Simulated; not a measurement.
System: methoxyboronic acid, CH₅BO₃ (charge 0, singlet). SMILES: COB(O)O

Atoms: C1, O2, B3, O4, O5, H6, H7, H8, H9, H10. Bonds: C1-O2, C1-H6, C1-H7, C1-H8, O2-B3, B3-O4, B3-O5, O4-H9, O5-H10.

Optimised bond lengths (Å) and angles (degrees) at several levels: HF/def2-TZVP with the program; r2SCAN/def2-TZVP with the program; PBE0/def2-TZVP with the program.

```
coordinate  HF/def2-TZVP  r2SCAN/def2-TZVP  PBE0/def2-TZVP
----------  ------------  ----------------  --------------
C1-O2              1.403             1.425           1.413
C1-H6              1.083             1.093           1.093
C1-H7              1.080             1.090           1.090
O2-B3              1.350             1.364           1.361
B3-O4              1.359             1.372           1.369
B3-O5              1.356             1.369           1.366
O4-H9              0.941             0.963           0.960
O2-C1-H6           111.1             110.9           111.2
O2-C1-H7           107.6             107.3           107.6
```
